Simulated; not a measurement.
Reaction (substitution at a C–O bond): `CCOC(F)(F)F` + `C=CCO` → `C=CCOC(F)(F)F` + `CCO`

Computed with an electronic-structure code on PBE0-D4/def2-TZVP structures; ΔE is electronic, products minus reactants. CBS: MP2 limit from def2 TZ/QZ plus the TZ coupled-cluster correction, frozen cores. DFT in def2-TZVPP. B3LYP here is the variant with VWN-RPA as its local correlation; programs differ in this. Each species was taken in one conformer, which may not be the lowest.

`CCOC(F)(F)F`:

Z-matrix (Å, degrees):
```
C
C 1 1.504
H 1 1.091 2 110.8
H 1 1.092 2 109.6 3 -119.7
H 1 1.091 2 110.8 3 120.6
O 2 1.437 1 107.4 3 -60.4
H 2 1.093 1 111.4 3 58.8
H 2 1.093 1 111.4 3 -179.5
C 6 1.332 2 116.1 1 179.5
F 9 1.343 6 112.8 2 -60.5
F 9 1.343 6 112.8 2 60.0
F 9 1.323 6 108.5 2 179.7
```

`C=CCO`:

Z-matrix (Å, degrees):
```
C
C 1 1.492
O 1 1.415 2 112.1
H 1 1.099 2 109.9 3 -124.6
H 1 1.094 2 110.3 3 117.1
C 2 1.326 1 124.1 3 122.6
H 2 1.088 1 115.7 3 -56.1
H 3 0.961 1 107.6 2 -55.7
H 6 1.086 2 121.2 1 0.9
H 6 1.084 2 121.9 1 -179.7
```

`C=CCOC(F)(F)F`:

```xyz
13

C    -0.938    0.104    1.865
C    -0.013   -0.496    1.132
C     0.935    0.244    0.254
O     1.030   -0.298   -1.074
C     0.000   -0.093   -1.900
F    -0.373    1.194   -1.955
F     0.366   -0.471   -3.116
F    -1.092   -0.792   -1.565
H    -1.081    1.179    1.827
H    -1.584   -0.454    2.532
H     0.111   -1.574    1.170
H     0.682    1.306    0.202
H     1.956    0.152    0.628
```

`CCO`:

Cartesian coordinates in Å:
```
C 0.572 -0.602 0.380
C -0.344 0.151 -0.560
O -1.221 1.030 0.115
H 1.200 -1.307 -0.171
H -0.008 -1.158 1.119
H 1.237 0.084 0.915
H -0.989 -0.547 -1.099
H 0.246 0.691 -1.313
H -0.692 1.658 0.614
```

| level | ΔE (kJ/mol) | difference from CCSD(T)/CBS |
| --- | --- | --- |
| PBE-D4 | 9.6 | -0.5 |
| r2SCAN-D4 | 10.3 | 0.2 |
| PBE0-D4 | 10.1 | 0.0 |
| B3LYP-D4 | 9.4 | -0.7 |
| ωB97X-V | 9.8 | -0.3 |
| ωB97M-V | 9.6 | -0.5 |
| B2PLYP | 11.4 | 1.3 |
| PBE | 11.4 | 1.3 |
| r2SCAN | 10.9 | 0.8 |
| PBE0 | 11.7 | 1.6 |
| B3LYP | 12.0 | 1.9 |
| HF/def2-TZVPP | 13.9 | 3.8 |
| MP2/def2-TZVPP | 10.2 | 0.1 |
| SCS-MP2/def2-TZVPP | 10.5 | 0.4 |
| CCSD/def2-TZVPP | 10.5 | 0.4 |
| CCSD(T)/def2-TZVPP | 9.9 | -0.2 |
| HF/def2-QZVPP | 14.0 | 3.9 |
| MP2/def2-QZVPP | 10.3 | 0.2 |
| SCS-MP2/def2-QZVPP | 10.7 | 0.6 |
| HF/CBS(def2) | 14.0 | 3.9 |
| MP2/CBS(def2) | 10.4 | 0.3 |
| CCSD/CBS(def2) | 10.6 | 0.5 |
| CCSD(T)/CBS | 10.1 | 0 |

Largest T1 diagnostic among the species: 0.012.

In def2-TZVPP, CCSD(T) changes the Hartree–Fock value by −4.0 kJ/mol (the triples alone add −0.5 kJ/mol) and MP2 changes it by −3.7 kJ/mol.

CCSD(T)/CBS has its own doubt, a few kJ/mol and more with outer-core shells, so smaller differences from it don't rank the levels.

Wall-clock times of runs on species here (9 to 13 atoms): PBE0-D4/def2-TZVPP single point (4 runs), 1.4 to 4.6 s each on 2 to 4 threads, plus one NVIDIA H100 GPU for 2 of the runs; r2SCAN-D4/def2-TZVPP single point (4 runs), 2.6 to 4.5 s each on 2 to 4 threads, plus one NVIDIA H100 GPU for 2 of the runs; MP2/def2-QZVPP single point (4 runs), 5.5 to 18 s each on 2 to 4 threads, plus one NVIDIA H100 GPU for 2 of the runs; PBE0-D4/def2-TZVP vibrational analysis (3 runs), 60 s to 1.7 min each on 2 to 4 threads, plus one NVIDIA H100 GPU for one of the runs. They ran on AMD EPYC 7R13 or Arm Neoverse V1 (where recorded). Some hosts and some GPUs were shared, so the times are rough. The program was a development build.
